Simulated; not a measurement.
The numbers below are computed, except where a source is named.
Question: These are the eigenvalues of the occupied orbitals of an atom or ion with whole-number occupations (hartree). Level of theory: scalar-relativistic Kohn-Sham, PBE, spin-unpolarised, spherical densities, finite nucleus; Fermi nuclear charge, rms radius of each element as measured or else 0.836 A^(1/3) + 0.57 fm (a radial shooting solver on a logarithmic mesh with Libxc functionals).

orbital  eigenvalue
1s        -3523.018
2s        -639.0253
2p        -543.7799
3s        -156.1721
3p        -129.1347
3d        -102.7561
4s        -37.03463
4p        -28.17557
4d        -18.29223
4f         -7.48030
5s         -7.17886
5p         -4.62456
5d         -1.78579
6s         -1.02313
6p         -0.53178

Which element is it, and in what charge state? The configuration may be excited.

Answer: Z = 85, astatine, charge +1: At+ in [Hg] 6p4. The list shows which subshells hold electrons but not how many an open one holds; the 1s level, -3523 hartree, gives Z - s = 83.9 by -(Z - s)^2/2, which with screening and relativity narrows Z to a few neighbours, and the depths of the outer levels then fix element, charge and occupations together.

Run time: the calculation behind this took 0.17 s of wall time on one thread (processor not recorded).
